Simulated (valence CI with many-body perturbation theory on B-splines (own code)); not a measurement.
Cm¹⁵⁺: electric-dipole lines

Calculated by configuration interaction combined with many-body perturbation theory (CI+MBPT): three valence electrons over a frozen Dirac-Fock core [Xe] 4f14 5d10, radial functions for each j: 7 s, 7 p, 7 d, 7 f, 4 g, 2 h, with the one-electron correlation potential Σ1 (screened to all orders), the two-electron term Σ2, the three-electron term Σ3, Breit, model QED; selected single and double excitations, second order for the rest, scaled by the run's own slope (own B-spline code, finite nucleus).

No measured levels were compared; by estimate terms of the open shell hold to a few per cent of their energy, and close levels can change places; configurations with another count of f electrons can be misplaced by thousands of cm⁻¹. The lowest computed level is not the ground level that NIST lists (2F°5/2, for many ions itself from theory).

Lines 201 to 250 of 514 in falling wavelength, among levels below 768040 cm⁻¹, chosen from the strongest by gf and those to the six lowest levels. Wavelengths and rates use the calculated energies, so an error of 5000 cm⁻¹ moves a line at 26.52 nm by 1.3 % and its rate by three times that or more. Electric multipoles are in the length gauge, E1 and E2 with the static RPA response of the core. Weak lines are less certain than strong ones. Lines between different terms over intervals too small for the method are left out, as are lines whose strength nearly cancels. Where a level lies close to another of its J and parity, the split of strength between their lines is uncertain. The highest levels of a list are the least certain.

Levels are named by their leading jj configuration (3d3/2^4 stands for four electrons in 3d with j = 3/2), which in mixed levels can hold well under half, so a name can repeat and another be missing. Letters in brackets count levels of one name in rising energy.

```csv
λ vac (nm),Upper,Lower,A (s⁻¹),S (a.u.)
26.52,(6s 6p1/2 6d5/2) J=5/2,(6s 6p1/2 6p3/2) J=3/2 [a],3.74e+10,2.07e+00
26.51,(5f7/2 6s 6p3/2) J=7/2 [a],(5f7/2 6s^2) J=7/2,1.45e+09,1.07e-01
26.51,(5f7/2^2 6p3/2) J=1/2,(5f7/2^2 6s) J=3/2,1.24e+10,2.28e-01
26.38,(5f5/2 5f7/2 6p3/2) J=11/2 [b],(5f5/2 5f7/2 6s) J=11/2 [b],1.18e+09,1.28e-01
26.38,(5f5/2 5f7/2 6p3/2) J=13/2 [b],(5f7/2^2 6s) J=11/2,1.56e+09,1.97e-01
26.36,(5f7/2 6s 6p3/2) J=5/2 [a],(5f7/2 6s^2) J=7/2,1.92e+09,1.04e-01
26.32,(5f7/2^2 6p3/2) J=9/2 [a],(5f7/2^2 6s) J=11/2,1.71e+09,1.54e-01
26.26,(5f7/2^2 6p3/2) J=5/2 [a],(5f7/2^2 6s) J=5/2,2.41e+09,1.29e-01
26.26,(5f5/2 6s 6d3/2) J=5/2 [a],(6s 6p1/2 6p3/2) J=3/2 [a],6.98e+09,3.74e-01
26.19,(5f7/2^2 6p3/2) J=9/2 [a],(5f7/2^2 6s) J=7/2,6.85e+09,6.08e-01
26.15,(5f5/2 5f7/2 6p3/2) J=5/2 [b],(5f5/2 5f7/2 6s) J=3/2 [b],2.85e+09,1.51e-01
26.13,(5f5/2^2 6p3/2) J=7/2 [b],(5f5/2 5f7/2 6s) J=7/2 [b],1.65e+09,1.16e-01
26.13,(5f5/2 5f7/2 6p3/2) J=9/2 [a],(5f5/2 5f7/2 6s) J=9/2 [b],1.07e+10,9.39e-01
26.11,(5f5/2^2 6p3/2) J=7/2 [a],(5f5/2^2 6s) J=5/2,2.80e+09,1.97e-01
26.11,(5f5/2 5f7/2 6p3/2) J=7/2 [b],(5f5/2 5f7/2 6s) J=5/2 [b],9.70e+09,6.82e-01
26.11,(5f5/2^2 6p3/2) J=7/2 [b],(5f5/2 5f7/2 6s) J=5/2 [a],3.13e+09,2.20e-01
26.10,(5f7/2 6s 6p3/2) J=9/2 [a],(5f7/2 6s^2) J=7/2,8.62e+08,7.56e-02
26.05,(5f5/2 5f7/2 6p3/2) J=13/2 [c],(5f7/2^2 6s) J=11/2,1.27e+10,1.55e+00
25.98,(5f5/2 5f7/2 6p3/2) J=9/2 [c],(5f5/2 5f7/2 6s) J=11/2 [b],2.47e+09,2.14e-01
25.95,(5f5/2 5f7/2 6p3/2) J=9/2 [c],(5f7/2^2 6s) J=9/2,1.92e+09,1.66e-01
25.94,(5f5/2 5f7/2 6p3/2) J=5/2 [a],(5f5/2 5f7/2 6s) J=5/2 [b],6.32e+09,3.27e-01
25.93,(5f7/2^2 6p3/2) J=11/2 [a],(5f7/2^2 6s) J=11/2,1.05e+09,1.08e-01
25.91,(5f7/2 6p1/2 6p3/2) J=9/2 [b],(5f5/2^2 6s) J=9/2,4.94e+09,4.24e-01
25.90,(5f5/2 5f7/2 6p3/2) J=7/2 [a],(5f5/2 5f7/2 6s) J=7/2 [b],5.67e+09,3.89e-01
25.88,(5f5/2 5f7/2 6p3/2) J=7/2 [a],(5f5/2 5f7/2 6s) J=5/2 [a],3.19e+09,2.19e-01
25.88,(5f5/2 5f7/2 6p3/2) J=13/2 [c],(5f5/2 5f7/2 6s) J=13/2,2.14e+10,2.56e+00
25.87,(5f7/2^2 6p3/2) J=5/2 [a],(5f7/2^2 6s) J=7/2,1.80e+10,9.23e-01
25.84,(5f5/2 5f7/2 6p3/2) J=13/2 [a],(5f7/2^2 6s) J=13/2,5.31e+09,6.33e-01
25.83,(5f5/2^2 6p3/2) J=11/2,(5f5/2 5f7/2 6s) J=11/2 [a],7.53e+09,7.68e-01
25.79,(5f5/2 6p1/2 6p3/2) J=9/2,(5f7/2 6s 6p1/2) J=9/2,1.92e+09,1.62e-01
25.78,(5f5/2 6p1/2 6p3/2) J=7/2 [a],(5f7/2 6s 6p1/2) J=7/2 [a],2.39e+09,1.62e-01
25.77,(5f5/2 5f7/2 6p3/2) J=11/2 [c],(5f5/2 5f7/2 6s) J=11/2 [b],1.24e+10,1.26e+00
25.76,(5f5/2 5f7/2 6p3/2) J=11/2 [a],(5f7/2^2 6s) J=13/2,1.59e+09,1.62e-01
25.75,(5f5/2 5f7/2 6p3/2) J=11/2 [c],(5f7/2^2 6s) J=9/2,2.09e+09,2.11e-01
25.74,(5f5/2 5f7/2 6p3/2) J=9/2 [a],(5f5/2 5f7/2 6s) J=9/2 [a],2.03e+09,1.71e-01
25.67,(5f5/2 5f7/2 6p3/2) J=3/2 [a],(5f5/2 5f7/2 6s) J=5/2 [a],1.37e+10,4.57e-01
25.66,(5f5/2 5f7/2 6p3/2) J=7/2 [a],(5f5/2 5f7/2 6s) J=9/2 [b],3.74e+09,2.50e-01
25.66,(5f7/2^2 6p3/2) J=7/2 [a],(5f7/2^2 6s) J=5/2,4.50e+09,3.00e-01
25.64,(5f5/2 5f7/2 6p3/2) J=9/2 [a],(5f5/2 5f7/2 6s) J=7/2 [a],8.79e+09,7.31e-01
25.62,(5f5/2 5f7/2 6p3/2) J=13/2 [b],(5f5/2 5f7/2 6s) J=11/2 [b],1.45e+10,1.69e+00
25.62,(5f5/2 5f7/2 6p3/2) J=5/2 [d],(5f7/2^2 6s) J=5/2,2.47e+09,1.23e-01
25.61,(5f5/2 5f7/2 6p3/2) J=1/2 [a],(5f5/2 5f7/2 6s) J=3/2 [a],1.85e+10,3.06e-01
25.61,(5f5/2 5f7/2 6p3/2) J=7/2 [b],(5f5/2 5f7/2 6s) J=7/2 [b],7.40e+09,4.90e-01
25.59,(5f7/2 6p1/2 6p3/2) J=9/2 [b],(5f5/2^2 6s) J=7/2,1.34e+09,1.11e-01
25.57,(5f5/2^2 6p3/2) J=7/2 [a],(5f5/2^2 6s) J=9/2,3.44e+09,2.27e-01
25.57,(5f7/2^2 6p3/2) J=9/2 [a],(5f5/2 5f7/2 6s) J=11/2 [b],4.43e+09,3.65e-01
25.55,(5f5/2 5f7/2 6p3/2) J=11/2 [b],(5f5/2 5f7/2 6s) J=9/2 [b],2.02e+10,1.99e+00
25.54,(5f7/2^2 6p3/2) J=9/2 [a],(5f7/2^2 6s) J=9/2,1.40e+10,1.15e+00
25.52,(5f5/2 5f7/2 6p3/2) J=11/2 [a],(5f5/2 5f7/2 6s) J=9/2 [a],1.76e+10,1.74e+00
25.50,(5f5/2^2 6p3/2) J=7/2 [b],(5f5/2 5f7/2 6s) J=9/2 [a],3.29e+09,2.15e-01
```

Time and hardware: the calculation behind this took 2.3 min on one thread of Intel Xeon at 2.3 GHz. The host was shared, so the time is rough.
